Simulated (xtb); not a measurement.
ClHg (SMILES [Cl][Hg]), doublet, at a GFN2-xTB geometry (such geometries of metal compounds can be far from the true shape) (the spin is typed, not shown lowest), atoms displaced at random by about 0.06 Å a coordinate; GFN2-xTB (xtb).

Starting point, a job that works:

The xtb input:
```
$ xtb mol.xyz --gfn 2 --chrg 0 --uhf 1 --opt --json

# file mol.xyz
2

Hg     0.03141429     0.00306360    -0.42701481
Cl    -0.03517930     0.01053113     2.10167078
```

It converges to -5.35829 Eh.

Edit:
```diff
-$ xtb mol.xyz --gfn 2 --chrg 0 --uhf 1 --opt --json
+$ xtb mol.xyz --gfn 2 --chrg 0 --uhf 1 --opt --optimise --json
```

What does the program do after this edit?

An option is misspelt. The program ignores the option; the run is otherwise unchanged.

Edit:
```diff
-$ xtb mol.xyz --gfn 2 --chrg 0 --uhf 1 --opt --json
+$ xtb mol.xyz --gfn 3 --chrg 0 --uhf 1 --opt --json
```

What happens when this is run?

--gfn 3 names no method. The program accepts it and gives the same energy as the correct input, -5.35829 Eh, so here the slip does no harm.

Edit:
```diff
-$ xtb mol.xyz --gfn 2 --chrg 0 --uhf 1 --opt --json
+$ xtb mol.xyz --gfn 2 --chrg 0 --uhf 1 --opt --cycles 2 --json
```

Predict the outcome of the edited job.

--cycles 2 stops the optimiser early. The run doesn't converge: `*** FAILED TO CONVERGE GEOMETRY OPTIMIZATION IN 2 ITERATIONS ***`.
